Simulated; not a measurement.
A set of 12 reactions (ligand exchange), with CCSD(T)/CBS values in kJ/mol:

| reaction | ΔE |
| --- | --- |
| `N=[C](Cl)[GeH3]` + HI → `[GeH3][I]` + `N=CCl` | -94.0 |
| `CO[SiH](N)N` + `N[SiH3]` → `N[SiH](N)N[SiH3]` + CH₃OH | 35.4 |
| `[SiH3][GeH2][GeH2][SiH2][GeH3]` + `O[SiH3]` → `[SiH3][O][GeH2][SiH3]` + `[GeH3][SiH2][GeH3]` | 16.4 |
| `C[SiH2][SiH2][SiH2]F` + `N[SiH3]` → `C[SiH2]N[SiH3]` + `F[SiH2][SiH3]` | -52.2 |
| `NC[S][AlH2]` + `N=C=O` → `O=C=[N][AlH2]` + `NCS` | -32.3 |
| `[CH3][GeH2][BH][AlH2]` + HCl → `[AlH2][BH]Cl` + `[CH3][GeH3]` | -93.2 |
| `B[BH][GeH3]` + `OC(O)O` → `OC(O)[O][GeH3]` + `BB` | -17.3 |
| `[CH3][AlH][CH]1CC1` + `[SiH3][TeH]` → `[CH3][AlH][Te][SiH3]` + `C1CC1` | -130.9 |
| `BN(C)[SiH3]` + `[OH][AlH][CH2]S` → `B[O][AlH][CH2]S` + `CN[SiH3]` | 10.2 |
| `C[SiH](F)Br` + `BO` → `BO[SiH](C)F` + HBr | -2.6 |
| `[NH2][Sn][F]` + HCl → `[NH2][Sn][Cl]` + H–F | -33.5 |
| `FC1([SiH3])BO1` + `OCCO` → `OCCO[SiH3]` + `FC1BO1` | -102.3 |

Gas-phase electronic energies from the program, PBE0-D4/def2-TZVP geometries. CCSD(T)/CBS adds triple-zeta CCSD(T) − MP2 to the extrapolated MP2 energy (def2 sets, frozen cores). This one scheme is used for every species. Functionals use def2-TZVPP. B3LYP here is the variant with VWN-RPA as its local correlation; programs differ in this. def2 core potentials past Kr. For Br, Ge, I, Sn, Te outer-core shells are correlated without core-valence functions, which leaves a few kJ/mol of doubt a bond. Scalar relativity is left out up to krypton. One conformer a species, not always the lowest.

Q: Give the mean, mean absolute and largest difference (level minus CCSD(T)/CBS, kJ/mol) for: PBE-D4, r2SCAN-D4, PBE0-D4, B3LYP-D4, ωB97X-V, ωB97M-V, PBE, B3LYP, SCS-MP2/def2-TZVPP, CCSD/def2-TZVPP, CCSD(T)/def2-TZVPP, HF/def2-QZVPP, HF/CBS(def2), CCSD/CBS(def2). (Best estimate.)

A: the program gave:
```tsv
level	mean	mean absolute	largest
PBE-D4	7.7	8.2	21.3
r2SCAN-D4	1.8	3.5	7.7
PBE0-D4	3.3	6.0	15.2
B3LYP-D4	-1.1	3.3	-7.3
ωB97X-V	-1.1	4.3	-9.5
ωB97M-V	-0.7	3.1	-6.7
PBE	7.0	7.6	20.0
B3LYP	-2.3	6.2	-15.7
SCS-MP2/def2-TZVPP	-5.1	5.8	-14.8
CCSD/def2-TZVPP	-2.6	4.1	-7.8
CCSD(T)/def2-TZVPP	-0.6	2.4	5.1
HF/def2-QZVPP	-17.1	19.3	-40.1
HF/CBS(def2)	-17.2	19.4	-40.5
CCSD/CBS(def2)	-2.0	2.4	-5.0
```

The largest T1 diagnostic in the set is 0.018, for `N=C=O` (customary mark 0.02).

CCSD(T)/CBS is a level of theory with its own doubt, and the functionals carry their triple-zeta basis error, so these figures describe this set and don't rank the functionals.

Wall times of runs on species here (2 to 17 atoms): PBE-D4/def2-TZVPP single point (46 runs), 0.2 to 14 s each on 2 to 4 threads, plus one NVIDIA H100 GPU for 3 of the runs; B97M-V/def2-TZVPP single point (34 runs), 0.45 to 18 s each on 2 to 4 threads, plus one NVIDIA H100 GPU for one of the runs; PBE0-D4/def2-TZVP relaxation (46 runs), 0.65 s to 1.8 min each on 2 to 4 threads, plus one NVIDIA H100 GPU for 3 of the runs; PBE0-D4/def2-TZVP vibrational analysis (33 runs), 1.2 s to 3.8 min each on 2 to 4 threads. They ran on various AMD EPYC, Arm Neoverse and Intel Xeon processors (where recorded). Some hosts and some GPUs were shared, and the program was a development build.
